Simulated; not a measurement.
Two members of one family (Ge19H28 nanocrystal and its variants), computed with an electronic-structure code in the gas phase. HOMO and LUMO are taken over both spins. Binding counts from free atoms in the multiplicity of their measured ground term, without zero-point energy. The structures are stationary points that may keep the symmetry of their start.

First: CH30Ge19, 1 of the caps CH3 (singlet, charge 0, r2SCAN-D4/def2-SVP geometry).

Cartesian coordinates in Å:
```
Ge 0.818 -4.040 0.186
Ge -2.912 -2.904 0.333
Ge 3.758 -1.397 0.974
Ge -0.040 -0.257 1.026
Ge 2.878 2.301 1.856
Ge 2.319 1.009 -1.917
Ge -0.976 3.470 2.008
Ge -0.591 -1.590 -2.682
Ge -1.479 2.177 -1.773
Ge -3.825 0.914 1.246
Ge 3.179 -3.520 -0.054
Ge -0.679 -2.185 -0.325
Ge -4.595 -1.155 0.235
Ge 1.645 -0.863 -3.317
Ge 2.228 0.423 0.443
Ge -1.577 1.585 0.585
Ge 1.339 4.178 1.804
Ge 0.775 2.821 -2.427
Ge -2.070 0.279 -3.176
C -0.114 -0.737 2.940
H 0.458 -5.260 -0.686
H 0.563 -4.439 1.657
H -2.821 -3.399 1.794
H -3.354 -4.105 -0.528
H 3.733 -1.583 2.507
H 5.198 -1.003 0.586
H -1.135 -1.047 3.214
H 0.577 -1.568 3.150
H 0.172 0.127 3.560
H 2.944 1.776 3.308
H 4.297 2.775 1.478
H 3.760 1.437 -2.280
H -1.218 3.033 3.470
H -1.916 4.660 1.727
H -1.000 -2.815 -3.532
H -2.453 3.347 -2.045
H -3.811 0.722 2.779
H -4.823 2.051 0.940
H 4.006 -4.640 0.616
H 3.557 -3.495 -1.546
H -5.858 -1.635 0.983
H -4.994 -0.901 -1.230
H 2.656 -2.022 -3.230
H 1.604 -0.384 -4.784
H 1.526 4.970 0.497
H 1.673 5.129 2.975
H 1.205 4.133 -1.743
H 0.790 3.060 -3.953
H -3.549 -0.113 -2.995
H -1.868 0.682 -4.654
```

| level | HOMO (eV) | LUMO (eV) | gap (eV) | binding per atom (eV) |
| --- | --- | --- | --- | --- |
| PBE-D4/def2-SVP | -5.88 | -1.74 | 4.14 | 2.98 |
| r2SCAN-D4/def2-TZVP | -6.14 | -1.68 | 4.46 | 3.01 |
| B3LYP-D4/6-31G | -6.53 | -1.08 | 5.45 | 2.91 |
| PBE0-D4/def2-SVP | -6.81 | -1.05 | 5.75 | 2.98 |
| PBE0-D4/def2-TZVP | -6.80 | -1.12 | 5.68 | 2.98 |

Second: Ge18BH28, B on a surface site (doublet, charge 0, r2SCAN-D4/def2-SVP geometry).

```
atom   x (Å)   y (Å)   z (Å)
 Ge1   0.649   2.139  -3.447
 Ge2   3.658   0.790  -1.694
 Ge3  -2.456   2.775  -1.184
  B4   0.394   1.134   0.183
 Ge5  -2.986   1.541   2.258
 Ge6  -2.629  -1.240  -0.508
 Ge7   0.071   0.197   4.042
 Ge8   0.704  -1.638  -2.457
 Ge9   0.473  -2.604   1.298
Ge10   3.238   0.264   2.138
Ge11  -1.731   2.583  -3.484
Ge12   1.221   0.598  -1.637
Ge13   4.656  -0.256   0.249
Ge14  -1.705  -1.879  -2.663
Ge15  -1.729   0.893   0.262
Ge16   0.839  -0.238   1.760
Ge17  -2.340   0.298   4.233
Ge18  -1.925  -2.948   1.073
Ge19   1.452  -3.276  -0.824
 H20   1.134   1.583  -4.801
 H21   1.359   3.489  -3.212
 H22   4.053   2.281  -1.661
 H23   4.213   0.186  -3.000
 H24  -1.877   4.053  -0.545
 H25  -3.993   2.824  -1.037
 H26   0.688   2.263   0.527
 H27  -2.727   3.040   2.518
 H28  -4.486   1.379   1.934
 H29  -4.170  -1.125  -0.548
 H30   0.652   1.556   4.486
 H31   0.682  -0.890   4.953
 H32   1.387  -1.887  -3.820
 H33   1.039  -3.421   2.482
 H34   3.316   1.769   2.466
 H35   3.620  -0.521   3.414
 H36  -2.044   3.911  -4.205
 H37  -2.522   1.458  -4.172
 H38   6.065   0.307   0.527
 H39   4.763  -1.783   0.099
 H40  -2.258  -0.988  -3.791
 H41  -2.098  -3.339  -2.974
 H42  -2.947  -1.116   4.206
 H43  -2.791   0.995   5.530
 H44  -2.645  -2.797   2.425
 H45  -2.223  -4.357   0.521
 H46   2.990  -3.310  -0.737
 H47   0.963  -4.694  -1.184
```

Problem. Estimate the same table for the second.

Solution. 
```json
{"level": "PBE-D4/def2-SVP", "HOMO (eV)": "-5.38", "LUMO (eV)": "-5.05", "gap (eV)": "0.33", "binding per atom (eV)": "2.90"}
{"level": "r2SCAN-D4/def2-TZVP", "HOMO (eV)": "-5.69", "LUMO (eV)": "-5.07", "gap (eV)": "0.62", "binding per atom (eV)": "2.94"}
{"level": "B3LYP-D4/6-31G", "HOMO (eV)": "-6.01", "LUMO (eV)": "-4.69", "gap (eV)": "1.33", "binding per atom (eV)": "2.84"}
{"level": "PBE0-D4/def2-SVP", "HOMO (eV)": "-6.34", "LUMO (eV)": "-4.64", "gap (eV)": "1.69", "binding per atom (eV)": "2.90"}
{"level": "PBE0-D4/def2-TZVP", "HOMO (eV)": "-6.33", "LUMO (eV)": "-4.63", "gap (eV)": "1.70", "binding per atom (eV)": "2.90"}
```

Wall times with 47 to 50 atoms in the input: PBE-D4/def2-SVP single point (2 runs), 5.5 to 6 s each; B3LYP-D4/6-31G single point (2 runs), 8 to 11 s each; PBE0-D4/def2-SVP single point (2 runs), 8.5 to 11 s each; r2SCAN-D4/def2-TZVP single point (2 runs), 8.5 to 11 s each; PBE0-D4/def2-TZVP single point (7 runs), 8 s to 1.8 min each; r2SCAN-D4/def2-SVP relaxation (2 runs), 42 to 98 s each. They ran on one NVIDIA H100 GPU, with 11 threads of AMD EPYC 7R13. Launch command of the longest: `dft run in.yaml --threads 11 --pin off --events-out ev --progress --plain --max-ram 174080MiB --backend cuda --devices 0, --max-vram 75GiB`. This isn't a like-for-like benchmark. The hosts were shared, so the times are rough. The program was a development build.
